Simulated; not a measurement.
Results of a calculation; reference values are marked as such.
Ni V, configuration [Ne] 3s2 3p5.75 3d6 4f0.25 (fractional occupations, a model configuration). Level of theory: scalar-relativistic Kohn-Sham, SOGGA, spin-unpolarised, spherical densities, finite nucleus; Fermi nuclear charge, rms radius 3.7757 fm (a radial shooting solver on a logarithmic mesh with Libxc functionals).

Normalised radial functions P(r) = r R(r), r in bohr:

r             3d      4f
0.005477  0.0000  0.0000
0.00837   0.0001  0.0000
0.01269   0.0005  0.0000
0.01939   0.0016  0.0000
0.02939   0.0050  0.0000
0.04491   0.0154  0.0000
0.06862   0.0447  0.0000
0.104     0.1169  0.0002
0.159     0.2755  0.0009
0.241     0.5437  0.0031
0.3682    0.8774  0.0103
0.5582    1.0802  0.0295
0.8529    0.9671  0.0779
1.303     0.5902  0.1866
1.976     0.2210  0.3744
3.019     0.0375  0.5484
4.576     0.0020  0.4619
6.993     0.0000  0.1519
10.6      0.0000  0.0123

3d: eigenvalue -72.212 eV, 0 radial nodes, <r> = 0.827 bohr, 90 % of the charge inside 1.37 bohr. 4f: eigenvalue -16.695 eV, 0 radial nodes, <r> = 3.78 bohr, 90 % of the charge inside 5.53 bohr.

Cost: the calculation behind this took 0.12 s of wall time on one thread (processor not recorded).
